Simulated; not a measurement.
Eu34+, 29 electrons, occupied as [Ne] 3s2 3p5 3d10 4s1 4d1 (not the ground configuration). Method: scalar-relativistic Kohn-Sham, SCAN, spin-polarised, spherical densities, finite nucleus; open shells are filled with parallel spins first (spin-orbit coupling, left out, can overturn this in heavy ions); meta-GGA in the generalised Kohn-Sham scheme; Fermi nuclear charge, rms radius 5.1115 fm; computed with a radial shooting solver on a logarithmic mesh with Libxc functionals.

Unscreened Slater integrals over Kohn-Sham orbitals (cm^-1). They are taken over the spin-up orbitals.

integral    value
F0(4d,4d)  395010
F2(4d,4d)  201450
F4(4d,4d)  137710
F0(4d,4s)  396700
G2(4d,4s)  197350
F0(4d,3d)  504830
F2(4d,3d)  151300
F4(4d,3d)   76544
G0(4d,3d)   48692
G2(4d,3d)   62061
G4(4d,3d)   48976
F0(4d,3p)  492140
F2(4d,3p)  151880
G1(4d,3p)   36532
G3(4d,3p)   38955
F0(4s,4s)  399630
F0(4s,3d)  501410
G2(4s,3d)   47364
F0(4s,3p)  492980
G1(4s,3p)   49839
F0(3d,3d)  910890
F2(3d,3d)  464760
F4(3d,3d)  299140
F0(3d,3p)  852440
F2(3d,3p)  411480
G1(3d,3p)  451850
G3(3d,3p)  297960
F0(3p,3p)  817830
F2(3p,3p)  411460

Derived for the open shells (J is the average intra-shell exchange parameter used in DFT+U). 3p: J = F2/5 = 82290 cm^-1. 4d: Racah B = F2/49 - 5 F4/441 = 2550 cm^-1, C = 35 F4/441 = 10930 cm^-1, C/B = 4.29, F4/F2 = 0.684, J = (F2 + F4)/14 = 24230 cm^-1.

Cost: the calculation behind this needed 0.2 s of wall time on one thread (processor not recorded).
